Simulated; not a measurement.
All-electron atom: Pa II in [Rn] 5f2 6d1 7s0.5 7p0.5 (fractional occupations, a model configuration). Calculated with a radial shooting solver on a logarithmic mesh with Libxc functionals: Dirac Kohn-Sham, PBEsol, spin-unpolarised, spherical densities, point nucleus; open shells fill j = l - 1/2 first. Some entries of the table are withheld. Estimate them.

orbital  occ.  eigenvalue (eV)  <r^2> (bohr^2)
1s1/2       2        -112763.5       0.0002696
2s1/2       2        -20976.24        0.003982
2p1/2       2        -20216.15        0.002752
2p3/2       4        -16590.43        0.003919
3s1/2       2        -5278.274         0.02576
3p1/2       2        -4933.838         0.02318
3p3/2       4        -4100.921         0.02933
3d3/2       4        -3554.826         0.02204
3d5/2       6        -3384.911         0.02367
4s1/2       2        -1338.532          0.1199
4p1/2       2        -1184.134             (1)
4p3/2       4        -968.1307             (2)
4d3/2       4        -722.0099          0.1477
4d5/2       6        -682.1868          0.1567
4f5/2       6        -358.9401          0.1519
4f7/2       8        -348.6747          0.1564
5s1/2       2        -299.2407          0.5209
5p1/2       2        -239.9355          0.5687
5p3/2       4        -189.5772          0.7026
5d3/2       4        -103.0670          0.9040
5d5/2       6         -95.6535          0.9630
6s1/2       2         -51.6773           2.556
6p1/2       2         -34.7619           3.230
6p3/2       4         -26.5747           4.190
7s1/2     0.5          -9.3660             (3)
5f5/2       2          -8.7828           3.063
6d3/2       1          -8.4198           9.949
5f7/2       0          -8.0782           3.295
6d5/2       0          -7.8621           10.90
7p1/2     0.5          -6.1755           24.30
7p3/2       0          -5.2623           30.50

Answer. 
(1) 4p1/2 <r^2> (bohr^2): 0.1198
(2) 4p3/2 <r^2> (bohr^2): 0.1478
(3) 7s1/2 <r^2> (bohr^2): 16.31

Timing: the run behind this needed 0.29 s on one thread (processor not recorded).
